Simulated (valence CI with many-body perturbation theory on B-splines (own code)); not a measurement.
**Hs CIII: calculated level list**

Computed by relativistic CI+MBPT: four valence electrons over a frozen Dirac-Fock core [He], a basis of 11 s, 11 p, 10 d, 8 f, 5 g, 2 h functions for each j, with the one-electron correlation potential Σ1 (screened to all orders), the two-electron term Σ2, the three-electron term Σ3, Breit, model QED; selected single and double excitations, second order for the rest, scaled by the run's own slope (own B-spline code, finite nucleus).

No measured spectrum was set against this ion. As an estimate, large intervals hold to a few tenths of a per cent, small ones and those within an open d or f shell to about a per cent. Among the levels kept, up to 1400 cm⁻¹ of a level comes from second order outside the variational space, and about a tenth of that is noise between levels of different J, which matters for small intervals.

Levels 91 to 135 of 160, with energies above the lowest level, (2s^2 2p1/2^2) J=0. "Leading %" is the weight of the configuration and term that name the level; weights of strongly mixed levels are sums over their largest components and can fall short. In the jj column 3d3/2^4 stands for four electrons in 3d with j = 3/2.

```tsv
No.	Configuration	Term	J	E (eV)	Leading %	Second component	Leading jj	g
91	2s2p²4f	³F°	4	38720	41	16 % 2s2p²4f ⁵D°	2s 2p1/2^2 4f7/2 (100 %)	1.222
92	2s2p²4f	³F°	3	38723	27	21 % 2s2p²4f ³G°	2s 2p1/2^2 4f7/2 (100 %)	1.029
93	2s²2p3p	³D	3	39576	99		2s^2 2p3/2 3p3/2 (99 %)	1.275
94	2s²2p3p	¹P	1	39579	55	37 % 2s²2p3p ³S	2s^2 2p3/2 3p3/2 (99 %)	1.278
95	2s²2p3p	³P	2	39630	66	33 % 2s²2p3p ¹D	2s^2 2p3/2 3p3/2 (99 %)	1.274
96	2s²2p3p	¹S	0	39679	66	33 % 2s²2p3p ³P	2s^2 2p3/2 3p3/2 (99 %)	
97	2s²2p3d	³D°	2	39720	52	21 % 2s²2p3d ¹D°	2s^2 2p3/2 3d3/2 (99 %)	1.003
98	2s²2p3d	³F°	3	39729	53	38 % 2s²2p3d ¹F°	2s^2 2p3/2 3d3/2 (98 %)	1.013
99	2s²2p3d	³P°	1	39740	53	39 % 2s²2p3d ³D°	2s^2 2p3/2 3d3/2 (99 %)	1.015
100	2s²2p3d	³P°	0	39755	98		2s^2 2p3/2 3d3/2 (98 %)	
101	2s2p²3p	⁵D°	3	39933	49	33 % 2s2p²3p ⁵P°	2s 2p1/2 2p3/2 3p3/2 (100 %)	1.449
102	2s2p²3p	³P°	1	39952	28	26 % 2s2p²3p ⁵P°	2s 2p1/2 2p3/2 3p3/2 (100 %)	1.549
103	2s2p²3p	³F°	4	39966	66	34 % 2s2p²3p ⁵D°	2s 2p1/2 2p3/2 3p3/2 (100 %)	1.260
104	2s2p²3p	³D°	2	39975	45	16 % 2s2p²3p ⁵P°	2s 2p1/2 2p3/2 3p3/2 (100 %)	1.299
105	2s2p²3p	³P°	2	40000	46	20 % 2s2p²3p ⁵S°	2s 2p1/2 2p3/2 3p3/2 (100 %)	1.395
106	2s2p²3p	³P°	0	40005	77	14 % 2s2p²3p ⁵D°	2s 2p1/2 2p3/2 3p3/2 (100 %)	
107	2s2p²3p	³D°	3	40017	57	24 % 2s2p²3p ¹F°	2s 2p1/2 2p3/2 3p3/2 (100 %)	1.224
108	2s2p²3p	¹P°	1	40026	43	14 % 2s2p²3p ³D°	2s 2p1/2 2p3/2 3p3/2 (100 %)	1.003
109	2s2p²3d	⁵F	2	40068	42	18 % 2s2p²3d ³P	2s 2p1/2 2p3/2 3d3/2 (100 %)	1.117
110	2s2p²3d	⁵F	3	40077	43	22 % 2s2p²3d ³F	2s 2p1/2 2p3/2 3d3/2 (100 %)	1.095
111	2s2p²3d	⁵D	1	40078	44	22 % 2s2p²3d ⁵F	2s 2p1/2 2p3/2 3d3/2 (100 %)	1.124
112	2s2p²3d	⁵D	0	40088	81	17 % 2s2p²3d ³P	2s 2p1/2 2p3/2 3d3/2 (100 %)	
113	2s2p²3d	³G	4	40106	34	24 % 2s2p²3d ¹G	2s 2p1/2 2p3/2 3d3/2 (100 %)	1.065
114	2s2p²3d	³D	3	40116	35	27 % 2s2p²3d ³F	2s 2p1/2 2p3/2 3d3/2 (100 %)	1.178
115	2s2p²3p	³D°	3	40125	47	32 % 2s2p²3p ³F°	2s 2p1/2 2p3/2 3p3/2 (100 %)	1.126
116	2s2p²3d	³D	2	40128	36	16 % 2s2p²3d ³P	2s 2p1/2 2p3/2 3d3/2 (100 %)	1.235
117	2s2p²3p	³D°	2	40130	37	30 % 2s2p²3p ³P°	2s 2p1/2 2p3/2 3p3/2 (100 %)	1.325
118	2s2p²3d	³P	1	40147	35	27 % 2s2p²3d ⁵P	2s 2p1/2 2p3/2 3d3/2 (100 %)	1.605
119	2s2p²3p	³P°	0	40156	79	20 % 2s2p²3p ¹S°	2s 2p1/2 2p3/2 3p3/2 (100 %)	
120	2s2p²3p	¹D°	2	40157	44	20 % 2s2p²3p ³D°	2s 2p1/2 2p3/2 3p3/2 (99 %)	1.058
121	2s2p²3p	³S°	1	40165	34	26 % 2s2p²3p ³D°	2s 2p1/2 2p3/2 3p3/2 (100 %)	1.367
122	2s2p²3p	³P°	1	40171	49	28 % 2s2p²3p ¹P°	2s 2p1/2 2p3/2 3p3/2 (100 %)	1.124
123	2s2p²3d	³F	2	40246	67	9 % 2s2p²3d ¹D	2s 2p1/2 2p3/2 3d3/2 (100 %)	0.795
124	2s2p²3d	³G	3	40246	49	25 % 2s2p²3d ¹F	2s 2p1/2 2p3/2 3d3/2 (100 %)	0.847
125	2s2p²3d	³D	1	40262	33	24 % 2s2p²3d ¹P	2s 2p1/2 2p3/2 3d3/2 (100 %)	0.694
126	2s²2p3d	³F°	4	40276	99		2s^2 2p3/2 3d5/2 (99 %)	1.199
127	2s2p²3d	³F	2	40277	31	21 % 2s2p²3d ¹D	2s 2p1/2 2p3/2 3d3/2 (100 %)	0.956
128	2s2p²3d	³D	1	40277	53	20 % 2s2p²3d ¹P	2s 2p1/2 2p3/2 3d3/2 (100 %)	0.826
129	2s2p²3d	³P	0	40290	76	23 % 2s2p²3d ¹S	2s 2p1/2 2p3/2 3d3/2 (100 %)	
130	2s²2p3d	¹D°	2	40297	45	42 % 2s²2p3d ³P°	2s^2 2p3/2 3d5/2 (98 %)	1.181
131	2s²2p3d	³D°	3	40318	69	28 % 2s²2p3d ¹F°	2s^2 2p3/2 3d5/2 (98 %)	1.187
132	2s²2p3d	¹P°	1	40345	60	29 % 2s²2p3d ³P°	2s^2 2p3/2 3d5/2 (98 %)	1.099
133	2s2p²3d	⁵D	4	40620	44	37 % 2s2p²3d ⁵F	2s 2p1/2 2p3/2 3d5/2 (100 %)	1.337
134	2p³3p	³D	3	40644	42	19 % 2p³3p ⁵P	2p1/2^2 2p3/2 3p3/2 (85 %)	1.282
135	2p³3p	³P	1	40647	31	25 % 2p³3p ¹P	2p1/2^2 2p3/2 3p3/2 (91 %)	1.283
```

A run of the calculation behind this took 1.7 min of wall time on one thread of Arm Neoverse V2. The host was shared with other jobs.
